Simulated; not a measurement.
## Molecular dynamics of C$_{2}$H$_{5}$FOSi

The input (input.yaml):

```yaml
crystal:
  periodic: [false, false, false]
  atoms:
    - { symbol: O, position_ang: [-1.351799, 1.531959, 0.518753] }
    - { symbol: C, position_ang: [-0.515689, 0.832438, 1.201417] }
    - { symbol: C, position_ang: [0.474495, -0.161262, 0.545465] }
    - { symbol: F, position_ang: [0.500981, -1.335026, 1.300988] }
    - { symbol: Si, position_ang: [0.062202, -0.474676, -1.280085] }
    - { symbol: H, position_ang: [-0.479596, 0.914478, 2.295542] }
    - { symbol: H, position_ang: [1.473655, 0.295516, 0.609295] }
    - { symbol: H, position_ang: [-1.281814, -0.919707, -1.408619] }
    - { symbol: H, position_ang: [0.253589, 0.735758, -2.00099] }
    - { symbol: H, position_ang: [0.947075, -1.470476, -1.778766] }
magnetization:
  spin_polarized: true
basis:
  gaussian: { orbitals: STO-3G }
hamiltonian:
  xc: hf
md:
  timestep: 0.5
  n_steps: 400
  ensemble: nvt_nose_hoover
  temperature: 300.0
  initial_velocities: maxwell_boltzmann
  seed: 25978
```

Launched with:

```bash
$ dft run input.yaml --threads 1 --pin off --max-ram 2048MiB --backend cpu --events-out ev --progress --plain --runs-dir out
```

It starts from a relaxed structure.

Output, in part (step lines, the closing report, with atoms numbered from 0):

```
md step     0: t =     0.00 fs  T =   300.0 K  F+E_penalty+E_count = -14563.02942471 eV  E_kin = 0.310224 eV  conserved = -14562.71920071 eV  (128 SCF iters)
md step     1: t =     0.50 fs  T =   292.9 K  F+E_penalty+E_count = -14563.02195313 eV  E_kin = 0.302897 eV  conserved = -14562.71905662 eV  (38 SCF iters)
md step     2: t =     1.00 fs  T =   273.7 K  F+E_penalty+E_count = -14563.00177771 eV  E_kin = 0.283064 eV  conserved = -14562.71871382 eV  (38 SCF iters)
md step     3: t =     1.50 fs  T =   247.5 K  F+E_penalty+E_count = -14562.97422248 eV  E_kin = 0.255926 eV  conserved = -14562.71829833 eV  (38 SCF iters)
md step     4: t =     2.00 fs  T =   220.3 K  F+E_penalty+E_count = -14562.94578877 eV  E_kin = 0.227850 eV  conserved = -14562.71794415 eV  (38 SCF iters)
md step     5: t =     2.50 fs  T =   197.6 K  F+E_penalty+E_count = -14562.92204534 eV  E_kin = 0.204304 eV  conserved = -14562.71775295 eV  (38 SCF iters)
md step     6: t =     3.00 fs  T =   182.1 K  F+E_penalty+E_count = -14562.90601297 eV  E_kin = 0.188263 eV  conserved = -14562.71777010 eV  (38 SCF iters)
md step     7: t =     3.50 fs  T =   173.6 K  F+E_penalty+E_count = -14562.89744984 eV  E_kin = 0.179509 eV  conserved = -14562.71797271 eV  (40 SCF iters)
[... lines left out ...]
md step   397: t =   198.50 fs  T =   176.9 K  F+E_penalty+E_count = -14562.69073943 eV  E_kin = 0.182903 eV  conserved = -14562.71788236 eV  (40 SCF iters)
md step   398: t =   199.00 fs  T =   187.5 K  F+E_penalty+E_count = -14562.70140878 eV  E_kin = 0.193913 eV  conserved = -14562.71788428 eV  (40 SCF iters)
md step   399: t =   199.50 fs  T =   193.9 K  F+E_penalty+E_count = -14562.70745968 eV  E_kin = 0.200471 eV  conserved = -14562.71773797 eV  (38 SCF iters)
md step   400: t =   200.00 fs  T =   198.1 K  F+E_penalty+E_count = -14562.71120574 eV  E_kin = 0.204839 eV  conserved = -14562.71748722 eV  (162 SCF iters)
Total energy: -14562.71120574 eV, -535.1697658508 hartree
Atom 0 at    -1.294425     1.611750     0.511426 Å, force     0.337085    -0.569337     0.634255 eV/Å
Atom 1 at    -0.585037     0.783731     1.242588 Å, force    -0.581958     1.013676    -1.726419 eV/Å
Atom 2 at     0.467850    -0.146037     0.582369 Å, force     0.485628     1.478057    -1.845179 eV/Å
Atom 3 at     0.511135    -1.319837     1.263434 Å, force     0.678951    -1.521515     1.502753 eV/Å
Atom 4 at     0.062831    -0.519155    -1.284579 Å, force    -0.081090     1.709490     0.815466 eV/Å
Atom 5 at    -0.683927     0.822737     2.319861 Å, force     0.128849    -0.286238     0.643865 eV/Å
Atom 6 at     1.449206     0.435875     0.633141 Å, force    -1.114765    -1.249010     0.088872 eV/Å
Atom 7 at    -1.134084    -1.282892    -1.420234 Å, force     0.038218     0.218676     0.095222 eV/Å
Atom 8 at    -0.025991     0.815379    -1.790087 Å, force    -0.370381    -0.397705    -0.389726 eV/Å
Atom 9 at     1.093690    -1.150013    -2.007208 Å, force     0.479463    -0.396095     0.180891 eV/Å
Dipole moment:     0.154080    -0.063271    -0.035809 e Å
```

The steps, from the saved trajectory:

| time (fs) | T (K) | potential energy less start (eV) | conserved less start (meV/atom) |
| --- | --- | --- | --- |
| 0.0 | 300 | 0.000 | 0.00 |
| 6.5 | 97 | 0.211 | 0.12 |
| 13.0 | 123 | 0.185 | 0.10 |
| 19.5 | 211 | 0.095 | 0.09 |
| 26.0 | 113 | 0.200 | 0.17 |
| 32.5 | 97 | 0.218 | 0.08 |
| 39.0 | 202 | 0.113 | 0.09 |
| 45.5 | 186 | 0.136 | 0.08 |
| 52.0 | 115 | 0.213 | 0.06 |
| 58.5 | 174 | 0.159 | 0.14 |
| 65.0 | 208 | 0.132 | 0.10 |
| 71.5 | 82 | 0.270 | 0.15 |
| 78.0 | 154 | 0.202 | 0.14 |
| 84.5 | 291 | 0.071 | 0.04 |
| 91.0 | 112 | 0.269 | 0.13 |
| 97.5 | 215 | 0.169 | 0.09 |
| 104.0 | 290 | 0.107 | 0.10 |
| 110.5 | 138 | 0.277 | 0.19 |
| 117.0 | 138 | 0.284 | 0.17 |
| 123.5 | 306 | 0.122 | 0.14 |
| 130.0 | 179 | 0.266 | 0.14 |
| 136.5 | 183 | 0.266 | 0.09 |
| 143.0 | 309 | 0.146 | 0.12 |
| 149.5 | 252 | 0.216 | 0.12 |
| 156.0 | 111 | 0.367 | 0.17 |
| 162.5 | 291 | 0.188 | 0.20 |
| 169.0 | 258 | 0.230 | 0.14 |
| 175.5 | 126 | 0.372 | 0.15 |
| 182.0 | 312 | 0.183 | 0.13 |
| 188.5 | 304 | 0.199 | 0.08 |
| 195.0 | 179 | 0.335 | 0.18 |

All steps were run. The conserved energy stayed within 0.25 meV per atom of its start (net change 0.17 meV per atom), so the integration is sound. The mean temperature of the second half is 26 % below the set value. A run of 0.2 ps of so small a system gives no equilibrium averages. Limits of this set-up: minimal basis.

The same pairs are bonded in the first frame and the last. Pairs count as bonded within 1.25 times the sum of covalent radii (0.12 Å more for H–H).

Last frame:

```xyz
10
Properties=species:S:1:pos:R:3
O -1.294 1.612 0.511
C -0.585 0.784 1.243
C 0.468 -0.146 0.582
F 0.511 -1.320 1.263
Si 0.063 -0.519 -1.285
H -0.684 0.823 2.320
H 1.449 0.436 0.633
H -1.134 -1.283 -1.420
H -0.026 0.815 -1.790
H 1.094 -1.150 -2.007
```

Time of the run: 8.2 min on 1 thread of Arm Neoverse N1, on a shared host, peak memory 0.09 GiB.
